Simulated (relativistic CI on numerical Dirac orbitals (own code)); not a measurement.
**Judd-Ofelt analysis for Cf⁶⁺**

Calculated at this level of theory: Dirac-Coulomb-Breit CI, KLI orbitals optimised for each configuration, a model potential for QED, valence Slater integrals scaled by 0.7 (own radial code, finite nucleus).

Configuration 5f⁶ alone, in intermediate coupling. Take Ω₂ = 1.56, Ω₄ = 5.84, Ω₆ = 0.68 (10⁻²⁰ cm²) and refractive index n = 1.63 as given. A_ED = 64π⁴e²ν³ n(n² + 2)²/[27h(2J + 1)] Σ Ω_λ |U^λ|², in Gaussian units with ν in cm⁻¹, and A_MD is n³ times the free-ion magnetic-dipole rate; a dash marks a rate that is forbidden or under 2 % of the level's free-ion decay.

Emitting level ⁷F2 at 12908 cm⁻¹ (radiative decay alone: multiphonon quenching in a host is left out, and the level can lie too high or too low):

```
 To  ν (cm⁻¹)  U² squared  U⁴ squared  U⁶ squared  Free-ion A(M1) (s⁻¹)
⁵D0     12908      0.0777      0.0000      0.0000                     -
⁷F1      5576      0.0355      0.0000      0.0000                  13.5
```

Give the rates, branching ratios and the radiative lifetime.

The rates are:

```json
{"To": "⁵D0", "λ (nm)": "775", "A_ED (s⁻¹)": "148", "A_MD (s⁻¹)": "0", "β (%)": "69.9"}
{"To": "⁷F1", "λ (nm)": "1793", "A_ED (s⁻¹)": "5.46", "A_MD (s⁻¹)": "58.5", "β (%)": "30.1"}
```

τ_rad = 4.71e-03 s. Computed level positions enter as ν³, so measured ones would change the rates. For the strongest line (775 nm) and an assumed effective width Δλ = 18 nm (300 cm⁻¹), the Füchtbauer-Ladenburg formula σ = λ⁴A/(8πcn²Δλ) gives a peak emission cross-section of 0.15 × 10⁻²⁰ cm².

Time and hardware: the calculation behind this took 0.22 s of wall time on one thread (processor not recorded).
